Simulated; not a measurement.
Isolated molecules relaxed with PBE0-D4/def2-TZVP; ΔE leaves out vibrations. CBS: MP2 limit from def2 TZ/QZ plus the TZ coupled-cluster correction, frozen cores. Functionals use def2-TZVPP. B3LYP here is the variant with VWN-RPA as its local correlation; programs differ in this. HSE06 is defined as in plane-wave codes. Each species was taken in one conformer, which may not be the lowest.

Consider the formal exchange of groups at a C–C bond: `CC(O)(Cl)CF` + `BN(C)C` → `BN(C)CC` + `OC(Cl)CF`.

```json
{"level": "r2SCAN-D4", "ΔE (kJ/mol)": "23.4"}
{"level": "B3LYP-D4", "ΔE (kJ/mol)": "20.6"}
{"level": "HSE06-D4", "ΔE (kJ/mol)": "19.6"}
{"level": "CAM-B3LYP-D4", "ΔE (kJ/mol)": "21.4"}
{"level": "PBE", "ΔE (kJ/mol)": "18.5"}
{"level": "BLYP", "ΔE (kJ/mol)": "18.3"}
{"level": "CCSD/def2-TZVPP", "ΔE (kJ/mol)": "21.4"}
{"level": "MP2/CBS(def2)", "ΔE (kJ/mol)": "24.7"}
```

What does CCSD(T)/CBS give? (Estimate.)

The calculation gave: +22.6 kJ/mol. The listed levels differ from it by 0.8, -2.0, -3.0, -1.2, -4.1, -4.3, -1.2, 2.1 kJ/mol.

Largest T1 diagnostic among the species: 0.012.

Leaving LDA and LC-ωPBE aside and taking each functional with its dispersion term where it has one, the values, not all of them listed here, spread over 4.7 kJ/mol, from PBE-D4 to B97M-V. LDA lies +3.2 kJ/mol from PBE without D4. At CCSD(T), def2-SVP lies +5.6 kJ/mol from the extrapolated value and def2-TZVPP −0.2 kJ/mol.

CCSD(T)/CBS has its own doubt, a few kJ/mol and more with outer-core shells, so smaller differences from it don't rank the levels.

Wall times of runs on species here (9 to 15 atoms): LC-wPBE/def2-TZVPP single point (3 runs), 1.4 to 9.5 s each on 4 threads; CAM-B3LYP-D4/def2-TZVPP single point (4 runs), 1.9 to 11 s each on 2 to 4 threads; B97M-V/def2-TZVPP single point (4 runs), 4.2 to 23 s each on 2 to 4 threads; PBE0-D4/def2-TZVP vibrational analysis (4 runs), 72 s to 17 min each on 2 to 4 threads. They ran on various Intel Xeon processors (where recorded). Some hosts were shared, and the program was a development build.
